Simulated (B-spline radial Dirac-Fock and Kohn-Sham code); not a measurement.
Diagram lines of Rn⁶⁵⁺

System: the Rn⁶⁵⁺ ion, configuration [Ar] 3d3.

Model: Dirac-Fock (average of configuration) total-energy differences with a finite nucleus, the Breit interaction including its frequency dependence, and self-energy and vacuum-polarisation corrections. Program: a radial atomic solver. A line energy is the difference of two single-hole energies; the list is a selection of electric-dipole transitions between resolved j subshells. Electron correlation is not included.

| line | energy (keV) | wavelength (Å) |
| --- | --- | --- |
| Kβ1 | 95.616 | 0.12967 |
| Kβ3 | 94.911 | 0.13063 |
| Kα1 | 83.931 | 0.14772 |
| Kα2 | 81.175 | 0.15274 |
| Lβ3 | 15.125 | 0.81974 |
| Lβ4 | 14.419 | 0.85985 |
| Lη | 13.451 | 0.92173 |
| Lℓ | 10.694 | 1.1593 |

Values without a named source are computed, but for edge energies of neutral atoms, which are taken from tables.
